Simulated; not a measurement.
Reactions of CH6AlBFN, SMILES `CB(F)[NH][AlH2]`.

Isolated molecules relaxed with PBE0-D4/def2-TZVP; ΔE leaves out vibrations. CCSD(T)/CBS is the MP2 limit (def2-TZVPP, def2-QZVPP) plus CCSD(T) − MP2 in def2-TZVPP, frozen cores. This one scheme is used for every species, atoms too. Functionals use def2-TZVPP. Open shells (•) are unrestricted, without spin–orbit coupling. Spin–orbit coupling would lower the free atoms: a little for Al, B, C, F. Elements past krypton have def2 core potentials. For Ge, I, In outer-core shells are correlated without core-valence functions, so the limit isn't a true one: a few kJ/mol of doubt a bond, and 10 to 20 or more in all where bonds break to atoms. Scalar relativity is left out up to krypton. One conformer a species, not always the lowest. Close contacts that the SMILES don't draw, and that count in the energies: Al···F 2.01 Å in `CB(F)[NH][AlH2]`; H···Al 1.95 Å in `CB[NH][AlH2]`.

```tsv
reaction	CCSD(T)/CBS(def2) (kJ/mol)
`CB(F)[NH][AlH2]` + `CCO` → `CCOB(C)F` + `[NH2][AlH2]`	-30
`CB(F)[NH][AlH2]` + H₂ → `CB[NH][AlH2]` + H–F	132
`CB(F)[NH][AlH2]` + `N[SiH2][SiH3]` → `[AlH2][NH][SiH2][SiH3]` + `CB(N)F`	-15
`CB(F)[NH][AlH2]` + `[Cl][InH2]` → `[AlH2][InH][Cl]` + `CB(N)F`	?
`CB(F)[NH][AlH2]` + HI → `CB(F)I` + `[NH2][AlH2]`	52
`CB(F)[NH][AlH2]` + `[AlH2][SH]` → `[AlH2][S][AlH2]` + `CB(N)F`	?
`CB(F)[NH][AlH2]` + `BCl` → `CB(F)BCl` + `[NH2][AlH2]`	?
`CB(F)[NH][AlH2]` + `C[BH][GeH3]` → `C[B]([AlH2])[GeH3]` + `CB(N)F`	121
`CB(F)[NH][AlH2]` → Al• + B• + C• + F• + 6 H• + N•	4139
`CB(F)[NH][AlH2]` + NH₃ → `CB(N)F` + `[NH2][AlH2]`	-3
```

Question: Fill in the missing values. (An estimate is asked.)

Answer: Computed: `CB(F)[NH][AlH2]` + `[Cl][InH2]` → `[AlH2][InH][Cl]` + `CB(N)F`: +41.9 kJ/mol; `CB(F)[NH][AlH2]` + `[AlH2][SH]` → `[AlH2][S][AlH2]` + `CB(N)F`: -29.7 kJ/mol; `CB(F)[NH][AlH2]` + `BCl` → `CB(F)BCl` + `[NH2][AlH2]`: +147.8 kJ/mol.

Largest T1 diagnostic: 0.018, for Al•.

Wall-clock times of runs on species here (2 to 14 atoms): PBE0-D4/def2-TZVPP single point (21 runs), 0.05 to 7.5 s each on 2 to 4 threads, plus one NVIDIA H100 GPU for one of the runs; PBE0-D4/def2-TZVP vibrational analysis (17 runs), 0.15 s to 3.1 min each on 2 to 4 threads. They ran on various AMD EPYC, Arm Neoverse and Intel Xeon processors (where recorded). Some hosts and some GPUs were shared, and the program was a development build.
